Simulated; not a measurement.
Reaction (ligand exchange at the Sn–C bond): `[SiH3][CH2][SnH2][Cl]` + H₂Se → `[Cl][SnH2][SeH]` + `C[SiH3]`

Program: an electronic-structure code. Geometries: PBE0-D4/def2-TZVP. ΔE: electronic, gas phase. CCSD(T)/CBS is the MP2 limit (def2-TZVPP, def2-QZVPP) plus CCSD(T) − MP2 in def2-TZVPP, frozen cores. This one scheme is used for every species. DFT in def2-TZVPP. B3LYP here is the variant with VWN-RPA as its local correlation; programs differ in this. Elements past krypton have def2 core potentials. For Se, Sn outer-core shells are correlated without core-valence functions, which leaves a few kJ/mol of doubt a bond. Scalar relativity is left out up to krypton. Each species was taken in one conformer, which may not be the lowest.

`[SiH3][CH2][SnH2][Cl]`:

Cartesian coordinates in Å:
```
Si 0.512 -0.237 -1.581
C 0.677 -0.508 0.262
Sn -0.908 0.326 1.423
Cl -0.849 2.629 1.022
H 0.541 1.212 -1.900
H 1.618 -0.914 -2.312
H -0.780 -0.807 -2.052
H 0.704 -1.579 0.483
H 1.606 -0.069 0.634
H -2.449 -0.198 0.919
H -0.672 0.145 3.102
```

H₂Se:

```xyz
3

Se    0.395   -0.268   -0.490
H    -0.206   -0.788    0.743
H    -0.190    1.056   -0.253
```

`[Cl][SnH2][SeH]`:

Cartesian coordinates in Å:
```
Cl 1.836 1.052 1.144
Sn -0.010 -0.247 0.550
Se -0.093 -0.489 -1.950
H 0.250 -1.788 1.218
H -1.360 0.600 1.140
H -0.623 0.872 -2.102
```

`C[SiH3]`:

```xyz
8

C    -0.942   -0.064    0.289
Si    0.843    0.058   -0.258
H    -1.611    0.331   -0.479
H    -1.105    0.504    1.207
H    -1.219   -1.103    0.479
H     1.063   -0.715   -1.511
H     1.752   -0.484    0.788
H     1.219    1.474   -0.514
```

| level | ΔE (kJ/mol) | difference from CCSD(T)/CBS |
| --- | --- | --- |
| PBE-D4 | -90.2 | -5.4 |
| r2SCAN-D4 | -92.1 | -7.3 |
| B3LYP-D4 | -90.8 | -6.0 |
| ωB97X-V | -85.7 | -0.9 |
| ωB97M-V | -86.1 | -1.3 |
| B2PLYP | -90.8 | -6.0 |
| PBE | -94.0 | -9.2 |
| r2SCAN | -93.4 | -8.6 |
| HF/def2-TZVPP | -98.9 | -14.1 |
| SCS-MP2/def2-TZVPP | -81.0 | 3.8 |
| CCSD/def2-TZVPP | -79.7 | 5.1 |
| CCSD(T)/def2-TZVPP | -78.1 | 6.7 |
| HF/def2-QZVPP | -99.0 | -14.2 |
| MP2/def2-QZVPP | -84.1 | 0.7 |
| HF/CBS(def2) | -99.1 | -14.3 |
| MP2/CBS(def2) | -86.9 | -2.1 |
| CCSD(T)/CBS | -84.8 | 0 |

Largest T1 diagnostic among the species: 0.011.

In def2-TZVPP, CCSD(T) changes the Hartree–Fock value by +20.8 kJ/mol (the triples alone add +1.6 kJ/mol) and MP2 changes it by +18.7 kJ/mol. The D4 term adds +5.9 kJ/mol with B3LYP and +3.5 kJ/mol with PBE0; it sums over pairs of atoms, weighted by their polarisabilities, and B3LYP, whose exchange is more repulsive, gets the larger term.

CCSD(T)/CBS has its own doubt, a few kJ/mol and more with outer-core shells, so smaller differences from it don't rank the levels.

Wall-clock times of runs on species here (3 to 11 atoms): PBE-D4/def2-TZVPP single point (4 runs), 0.75 to 3.1 s each on 2 to 4 threads; B97M-V/def2-TZVPP single point (3 runs), 2.3 to 6.5 s each on 2 to 4 threads; B3LYP-D4/def2-TZVPP single point (4 runs), 0.81 to 6.5 s each on 2 to 4 threads; CCSD(T)/def2-QZVPP single point, 7.5 s on 2 threads; PBE0-D4/def2-TZVP vibrational analysis (3 runs), 4.5 s to 1.7 min each on 2 to 4 threads; CCSD(T)/def2-TZVPP single point (4 runs), 1.4 s to 4.2 min each on 2 to 4 threads. They ran on various AMD EPYC and Arm Neoverse processors (where recorded). Some hosts were shared, so the times are rough. The program was a development build.
